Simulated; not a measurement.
Initial-state core-level shifts of neutral neptunium when its valence configuration changes from [Rn] 5f4 6d1 7s2. Method: Dirac Kohn-Sham, PBEsol, spin-unpolarised, spherical densities, point nucleus; open shells fill j = l - 1/2 first; computed with a radial shooting solver on a logarithmic mesh with Libxc functionals. Shifts are changes of the shell-averaged eigenvalues in eV (positive: less bound).

valence                  1s      2p      3s      4s
5f3 6d1 7s2 7p1      -6.661  -6.971  -7.338  -7.267
5f4 6d2 7s1          +0.894  +0.942  +0.922  +0.921
5f3 6d2 7s2          -4.296  -4.545  -4.932  -4.868
5f3.5 6d1 7s2 7p0.5  -3.217  -3.361  -3.533  -3.504
5f3.5 6d1.5 7s2      -2.093  -2.212  -2.395  -2.367
5f4 7s2 7p1          -2.182  -2.233  -2.204  -2.202
5f5 6d1 7s1          +4.284  +4.518  +4.790  +4.757
5f3.5 6d0.5 7s2 7p1  -4.372  -4.547  -4.706  -4.674
5f4 6d1.5 7s1.5      +0.475  +0.500  +0.490  +0.489

Timing: 10 timed runs behind this took 0.31 to 0.61 s of wall time each (median 0.32 s), on one thread (processor not recorded).
